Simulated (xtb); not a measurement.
CH3Cd, charge +1, triplet, geometry from GFN2-xTB of the parent state (such geometries of metal compounds can be far from the true shape) (a higher spin typed on purpose: for a closed-shell molecule this is an excited state); GFN1-xTB in xtb.

Input for xtb:
```
$ xtb mol.xyz --gfn 1 --chrg 1 --uhf 2 --json

# file mol.xyz
5

Cd    -0.24990741    -0.15685804    -0.19594938
C      1.26333355     0.79294976     0.99056455
H      1.79956127    -0.02050473     1.49205259
H      0.72593198     1.44551340     1.68777248
H      1.89006125     1.34647864     0.28235779
```

Q: Write the output that xtb gives for this input, abridged.

A: 
```
   ID    Z sym.   atoms
    1   48 Cd     1
    2    6 C      2
    3    1 H      3-5

           -------------------------------------------------
          |                Calculation Setup                |
           -------------------------------------------------

           -------------------------------------------------
          |                 G F N 1 - x T B                 |
           -------------------------------------------------

          ...................................................
          :                      SETUP                      :
          :.................................................:
          :  # basis functions                  14          :
          :  # atomic orbitals                  14          :
          :  # shells                           10          :
          :  # electrons                         8          :
          :  # halogen bonds                     0          :
          :  max. iterations                   250          :
          :  Hamiltonian                  GFN1-xTB          :
          :  restarted?                      false          :
          :  GBSA solvation                  false          :
          :  PC potential                    false          :
          :  electronic temp.          300.0000000     K    :
          :  accuracy                    1.0000000          :
          :  -> integral cutoff          0.2500000E+02      :
          :  -> integral neglect         0.1000000E-07      :
          :  -> SCF convergence          0.1000000E-05 Eh   :
          :  -> wf. convergence          0.2000000E-04 e    :
          :  Broyden damping             0.4000000          :
          :  net charge                          1          :
          :  unpaired electrons                  2          :
          ...................................................

 iter      E             dE          RMSdq      gap      omega  full diag
   1     -3.9886068 -0.398861E+01  0.624E+00    4.57       0.0  T
   2     -3.9910397 -0.243290E-02  0.376E+00    4.48       1.0  T
   3     -3.9914413 -0.401608E-03  0.360E-01    4.41       1.0  T
   4     -3.9915856 -0.144316E-03  0.719E-02    4.46       1.0  T
   5     -3.9915956 -0.100272E-04  0.588E-03    4.45       7.6  T
   6     -3.9915957 -0.355276E-07  0.451E-04    4.45      99.2  T
   7     -3.9915957 -0.546105E-10  0.184E-04    4.45     242.8  T
   8     -3.9915957 -0.270197E-10  0.256E-07    4.45  100000.0  T

   *** convergence criteria satisfied after 8 iterations ***

 transition dipole moment (au) for excitation:           4           5
     X       Y       Z
  -1.4960  -0.9390  -1.1730  total (au/Debye):    2.120   5.389
 dE (eV)             :    4.643
 oscillator strength :  0.72330E+00

         :::::::::::::::::::::::::::::::::::::::::::::::::::::
         ::                     SUMMARY                     ::
         :::::::::::::::::::::::::::::::::::::::::::::::::::::
         :: total energy              -3.940395415652 Eh    ::
         :: gradient norm              0.099998564715 Eh/a0 ::
         :: HOMO-LUMO gap              4.446220399263 eV    ::
         ::.................................................::
         :: SCC energy                -3.991595661022 Eh    ::
         :: -> electrostatic           0.095544916801 Eh    ::
         :: repulsion energy           0.052145857105 Eh    ::
         :: dispersion energy         -0.000945611734 Eh    ::
         :: halogen bond corr.         0.000000000000 Eh    ::
         :: add. restraining           0.000000000000 Eh    ::
         :: total charge               1.000000000010 e     ::
         :::::::::::::::::::::::::::::::::::::::::::::::::::::

           -------------------------------------------------
          |                Property Printout                |
           -------------------------------------------------

    * Orbital Energies and Occupations

         #    Occupation            Energy/Eh            Energy/eV
      -------------------------------------------------------------
         1        2.0000           -0.8100716             -22.0432
         2        2.0000           -0.7077708             -19.2594
         3        2.0000           -0.7077708             -19.2594
         4        1.0000           -0.6843621             -18.6224
         5        1.0000           -0.5137213             -13.9791 (HOMO)
         6                         -0.3503257              -9.5328 (LUMO)
         7                         -0.3503257              -9.5328
         8                         -0.3166635              -8.6169
         9                         -0.2144145              -5.8345
        10                         -0.2144145              -5.8345
        11                         -0.0576013              -1.5674
        12                          0.0887641               2.4154
        13                          0.0887641               2.4154
        14                          0.2183407               5.9414
      -------------------------------------------------------------
                  HL-Gap            0.1633956 Eh            4.4462 eV
             Fermi-level           -0.5638804 Eh          -15.3440 eV

  Mulliken/CM5 charges         n(s)   n(p)   n(d)
     1Cd    0.79314  0.83668   1.008  0.199  0.000
     2C    -0.07925 -0.26573   1.090  2.990  0.000
     3H     0.09537  0.14302   0.905  0.000  0.000
     4H     0.09537  0.14302   0.905  0.000  0.000
     5H     0.09537  0.14302   0.905  0.000  0.000

Wiberg/Mayer (AO) data.
largest (>0.10) Wiberg bond orders for each atom

 ---------------------------------------------------------------------------
     #   Z sym  total        # sym  WBO       # sym  WBO       # sym  WBO
 ---------------------------------------------------------------------------
     1  48 Cd   0.423 --     2 C    0.283
     2   6 C    3.124 --     4 H    0.947     5 H    0.947     3 H    0.947
                             1 Cd   0.283
     3   1 H    0.995 --     2 C    0.947
     4   1 H    0.995 --     2 C    0.947
     5   1 H    0.995 --     2 C    0.947
 ---------------------------------------------------------------------------

Topologies differ in total number of bonds
Writing topology from bond orders to xtbtopo.mol

 dipole moment from electron density (au)
     X       Y       Z
   0.4878   0.3062   0.3825  total (Debye):    1.757

           -------------------------------------------------
          | TOTAL ENERGY               -3.940395415652 Eh   |
          | GRADIENT NORM               0.099998564715 Eh/α |
          | HOMO-LUMO GAP               4.446220399263 eV   |
           -------------------------------------------------

normal termination of xtb
```
